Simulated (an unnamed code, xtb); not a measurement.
One start relaxed at several levels (xtb for GFN2-xTB, else the unnamed code in def2-TZVP; correlated levels with the program's default frozen cores; the unnamed code runs restricted): C2H2F2Si (intended: SMILES FC1=C[Si@@H]1F), H6 moved onto Si4.

```xyz
7

F     -1.4842     1.8419    -0.7461
C     -0.4854     0.9358    -0.5926
C      0.7410     0.3570    -1.1138
Si     0.1805    -0.3410     0.3631
F     -0.7727    -1.7213     0.1913
H      1.3080    -1.2713     0.2082
H      0.5127     0.1989     1.6899
```
Charge 0, spin multiplicity 1.

MP2 started from a stationary point reached with PBE0/def2-TZVP. Bonds are judged by distance (1.2 times the sum of covalent radii, 1.32 for bridging hydrogen, 1.5 where pieces are held stiffly; atoms across a flat four-ring of two O, N, S or halogen bridges, and doubly bridged s-block atoms, are not joined).

```json
[
 {"level": "GFN2-xTB", "first stationary point": "minimum", "lowering from it (kcal/mol)": "0.0", "final structure": "FC#C[SiH2]F", "point group": "Cs", "C–C bonds (Å)": "1.200", "C–F bonds (Å)": "1.285", "C–Si bonds (Å)": "1.845", "lowest mode (cm⁻¹)": "90", "rough cost (core-s, shared machine)": "-"},
 {"level": "PBE", "first stationary point": "minimum", "lowering from it (kcal/mol)": "0.0", "final structure": "FC#C[SiH2]F", "point group": "Cs", "C–C bonds (Å)": "1.217", "C–F bonds (Å)": "1.277", "C–Si bonds (Å)": "1.814", "lowest mode (cm⁻¹)": "89", "rough cost (core-s, shared machine)": "60"},
 {"level": "PBE0", "first stationary point": "minimum", "lowering from it (kcal/mol)": "0.0", "final structure": "FC#C[SiH2]F", "point group": "Cs", "C–C bonds (Å)": "1.204", "C–F bonds (Å)": "1.264", "C–Si bonds (Å)": "1.809", "lowest mode (cm⁻¹)": "95", "rough cost (core-s, shared machine)": "100"},
 {"level": "MP2", "first stationary point": "minimum", "lowering from it (kcal/mol)": "0.0", "final structure": "FC#C[SiH2]F", "point group": "Cs", "C–C bonds (Å)": "1.219", "C–F bonds (Å)": "1.274", "C–Si bonds (Å)": "1.813", "lowest mode (cm⁻¹)": "91", "rough cost (core-s, shared machine)": "300 (from a pre-relaxed start)"}
]
```

GFN2-xTB: The intended structure (SMILES FC1=C[Si@@H]1F) lies 25.2 kcal/mol higher at this level.
PBE: Another start of this set ends 60.3 kcal/mol lower at this level (C#C[SiH](F)F; Cs).
PBE0: Another start of this set ends 62.6 kcal/mol lower at this level (C#C[SiH](F)F; Cs).
MP2: Another start of this set ends 70.1 kcal/mol lower at this level (C#C[SiH](F)F; Cs).
